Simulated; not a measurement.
Initial-state core-level shifts of neutral actinium when its valence configuration changes from [Rn] 6d1 7s2. Calculated with a radial shooting solver on a logarithmic mesh with Libxc functionals: scalar-relativistic Kohn-Sham, PBEsol, spin-polarised, spherical densities, finite nucleus; open shells are filled with parallel spins first (spin-orbit coupling, left out, can overturn this in heavy ions); Fermi nuclear charge, rms radius 5.6697 fm. Shifts are changes of the shell-averaged eigenvalues in eV (positive: less bound); the change of the density at the nucleus, which sets a Mossbauer isomer shift, is in e/bohr^3, on a base of 5.302e+06.

| valence | 2s | 4p | 5s | 6s | density at nucleus |
|---|---|---|---|---|---|
| 6d1.5 7s1.5 | +0.518 | +0.512 | +0.511 | +0.508 | -58.9 |
| 7s2 7p1 | -2.419 | -2.404 | -2.393 | -2.345 | +37.3 |
| 6d0.5 7s1.5 7p1 | -1.786 | -1.781 | -1.774 | -1.747 | -33.9 |
| 5f1 6d1.5 7s0.5 | +0.918 | +1.012 | +1.016 | +0.410 | -187.4 |
| 6d2.5 7s0.5 | +1.447 | +1.431 | +1.428 | +1.431 | -170.1 |
| 6d1.5 7s0.5 7p1 | -0.665 | -0.676 | -0.676 | -0.668 | -161.6 |
| 6d2 7s1 | +1.061 | +1.049 | +1.047 | +1.044 | -112.7 |

Timing: 8 timed runs behind this took 0.38 to 1.3 s of wall time each (median 0.41 s), on one thread (processor not recorded).
